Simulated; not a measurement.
Species: Sg3+. Configuration: [Hg] 5f14 6p5 6d3 7s1 (not the ground configuration).

All-electron calculation, scalar-relativistic Kohn-Sham, r2SCAN, spin-polarised, spherical densities, finite nucleus; open shells are filled with parallel spins first (spin-orbit coupling, left out, can overturn this in heavy ions); meta-GGA in the generalised Kohn-Sham scheme; Fermi nuclear charge, rms radius 5.97 fm (estimated from 0.836 A^(1/3) + 0.57 fm). Program: a radial shooting solver on a logarithmic mesh with Libxc functionals.

Energy parts (eV):
total: -1100870.89
kinetic: 1394803.44
electron-nucleus: -2874931.05
Hartree: 395938.62
exchange-correlation: -16681.90

Orbitals (lengths in bohr, moments of r in powers of bohr; r(max) is where P^2 peaks; r(90%) holds 90 % of the orbital's charge):
| orbital | occ. | eigenvalue (eV) | r(90%) | r(max) | <1/r> | <r^4> |
|---|---|---|---|---|---|---|
| 1s up | 1 | -165904.1 | 0.0205 | 0.006074 | 163.2 | 8.802e-08 |
| 1s down | 1 | -165904.0 | 0.0205 | 0.006074 | 163.2 | 8.802e-08 |
| 2s up | 1 | -32954.05 | 0.0718 | 0.03812 | 38.59 | 0.00001112 |
| 2s down | 1 | -32953.88 | 0.0718 | 0.03812 | 38.59 | 0.00001112 |
| 2p up | 3 | -25689.52 | 0.0734 | 0.03432 | 29.10 | 0.00001217 |
| 2p down | 3 | -25689.34 | 0.0734 | 0.03432 | 29.10 | 0.00001217 |
| 3s up | 1 | -8729.899 | 0.174 | 0.1093 | 13.95 | 0.0003922 |
| 3s down | 1 | -8729.856 | 0.174 | 0.1093 | 13.95 | 0.0003922 |
| 3p up | 3 | -6769.091 | 0.189 | 0.1160 | 11.36 | 0.0005381 |
| 3p down | 3 | -6769.041 | 0.189 | 0.1160 | 11.36 | 0.0005381 |
| 3d up | 5 | -5431.176 | 0.179 | 0.09582 | 10.31 | 0.0004281 |
| 3d down | 5 | -5431.061 | 0.179 | 0.09582 | 10.31 | 0.0004281 |
| 4s up | 1 | -2441.796 | 0.361 | 0.2424 | 6.107 | 0.007422 |
| 4s down | 1 | -2441.619 | 0.361 | 0.2424 | 6.106 | 0.007422 |
| 4p up | 3 | -1804.217 | 0.402 | 0.2664 | 5.123 | 0.01134 |
| 4p down | 3 | -1804.067 | 0.402 | 0.2664 | 5.123 | 0.01133 |
| 4d up | 5 | -1291.946 | 0.425 | 0.2690 | 4.600 | 0.01386 |
| 4d down | 5 | -1291.761 | 0.425 | 0.2690 | 4.601 | 0.01386 |
| 4f up | 7 | -795.3153 | 0.421 | 0.2286 | 4.249 | 0.01326 |
| 4f down | 7 | -795.1344 | 0.421 | 0.2286 | 4.249 | 0.01326 |
| 5s up | 1 | -618.2944 | 0.714 | 0.4887 | 2.846 | 0.1153 |
| 5s down | 1 | -617.7881 | 0.714 | 0.4888 | 2.846 | 0.1154 |
| 5p up | 3 | -411.4975 | 0.822 | 0.5521 | 2.381 | 0.2017 |
| 5p down | 3 | -411.1193 | 0.822 | 0.5523 | 2.380 | 0.2016 |
| 5d up | 5 | -230.2157 | 0.957 | 0.6103 | 2.020 | 0.3673 |
| 5d down | 5 | -229.8447 | 0.956 | 0.6105 | 2.020 | 0.3642 |
| 5f up | 7 | -63.5757 | 1.33 | 0.7021 | 1.526 | 1.388 |
| 5f down | 7 | -62.6232 | 1.30 | 0.7007 | 1.540 | 1.275 |
| 6s up | 1 | -125.6096 | 1.53 | 1.001 | 1.242 | 2.438 |
| 6s down | 1 | -123.4980 | 1.51 | 0.9963 | 1.258 | 2.314 |
| 6p up | 3 | -74.4524 | 1.94 | 1.215 | 0.9602 | 6.140 |
| 6p down | 2 | -70.8398 | 1.90 | 1.203 | 0.9797 | 5.685 |
| 6d up | 3 | -33.4347 | 2.79 | 1.620 | 0.6668 | 25.69 |
| 6d down | 0 | -28.7458 | 2.82 | 1.595 | 0.6710 | 27.16 |
| 7s up | 1 | -32.9348 | 3.45 | 2.269 | 0.5224 | 62.26 |
| 7s down | 0 | -28.1166 | 3.61 | 2.303 | 0.5004 | 73.64 |

The highest occupied level is 7s up at -32.935 eV. The density falls to 0.001 e/bohr^3 at r = 3.81 bohr. The electron density at the nucleus is 2.34e+07 e/bohr^3 (large components only). The spin density at the nucleus is 1092 e/bohr^3 (1s -3, 2s -2, 3s 13, 4s 14, 5s 14, 6s -214, 7s 1271). Summed over all electrons, <r^2> = 54.59 bohr^2, which gives a Langevin (diamagnetic) susceptibility term of -43.2 x 10^-6 cm^3/mol. Spin moment in Bohr magnetons: 5.

Time and hardware: the run behind this took 0.34 s of wall time on one thread (processor not recorded).
